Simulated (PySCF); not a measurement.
Here is a job for PySCF.
```python
from pyscf import gto, scf, dft

mol = gto.Mole()
mol.atom = '''
    C     1.23129600   -0.25669769   -0.09655273
    C    -0.05799116    0.17393746    0.49940779
    N    -1.20100732    0.14966202   -0.31016964
    H     1.64723200    0.48863493   -0.78864494
    H     1.96813276   -0.42204686    0.68733552
    H     1.10338449   -1.18365188   -0.65721155
    H    -0.05524989    0.94758192    1.24931036
    H    -2.06668125    0.26362547    0.19896649
    H    -1.22959588   -0.64521633   -0.93569883
'''
mol.basis = 'aug-cc-pvdz'
mol.spin = 1
mol.verbose = 4
mol.build()

mf = dft.UKS(mol)
mf.xc = 'r2scan'
mf = mf.density_fit(auxbasis='def2-universal-jkfit')
mf.kernel()
```

Predict the <S^2> from DF-R2SCAN/aug-cc-pVDZ (PySCF).

0.756

What HOMO energy does DF-R2SCAN/aug-cc-pVDZ give?

-3.20 eV

What is the computed dipole moment (DF-R2SCAN/aug-cc-pVDZ)?

0.84 D

Give the number of basis functions at the level DF-R2SCAN/aug-cc-pVDZ.

123

These values belong to the state on which the SCF converged, which isn't shown to be the lowest.
